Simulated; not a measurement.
Q: The table gives one normalised radial function P(r) = r R(r) of Bh+ in [Rn] 5f14 6d4 7s1.5 7d0.5 (r in bohr). Calculated with a radial shooting solver on a logarithmic mesh with Libxc functionals: scalar-relativistic Kohn-Sham, SCAN, spin-unpolarised, spherical densities, finite nucleus; meta-GGA in the generalised Kohn-Sham scheme; Fermi nuclear charge, rms radius 5.97 fm (estimated from 0.836 A^(1/3) + 0.57 fm).

| r | P |
|---|---|
| 0.002621 | 0.1702 |
| 0.003697 | 0.1737 |
| 0.005215 | 0.1576 |
| 0.007356 | 0.1114 |
| 0.01038 | 0.0272 |
| 0.01464 | -0.0901 |
| 0.02065 | -0.2062 |
| 0.02912 | -0.2472 |
| 0.04108 | -0.1266 |
| 0.05794 | 0.1484 |
| 0.08174 | 0.3465 |
| 0.1153 | 0.1344 |
| 0.1626 | -0.3669 |
| 0.2294 | -0.3593 |
| 0.3236 | 0.3829 |
| 0.4565 | 0.6021 |
| 0.6439 | -0.3637 |
| 0.9082 | -1.1657 |
| 1.281 | -0.9210 |
| 1.807 | -0.3418 |
| 2.549 | -0.0622 |
| 3.596 | -0.0046 |
| 5.072 | -0.0001 |
| 7.154 | 0.0000 |
| 10.09 | 0.0000 |
| 14.24 | 0.0000 |
| 20.08 | 0.0000 |

Which n and l does it have? It may be an empty orbital.

A: n = 6, l = 0: the number of nodes gives n - l - 1 = 5, the rise at small r (about r^(l+1), flatter next to the nucleus through relativity) gives l, and the extent must fit the shell. The curve is that of 6s. 6s: eigenvalue -108.65 eV, 5 radial nodes at r = 0.0113, 0.0488, 0.127, 0.276, 0.579 bohr, <r> = 1.06 bohr, 90 % of the charge inside 1.50 bohr.

The calculation behind this took 0.19 s of wall time on one thread (processor not recorded).
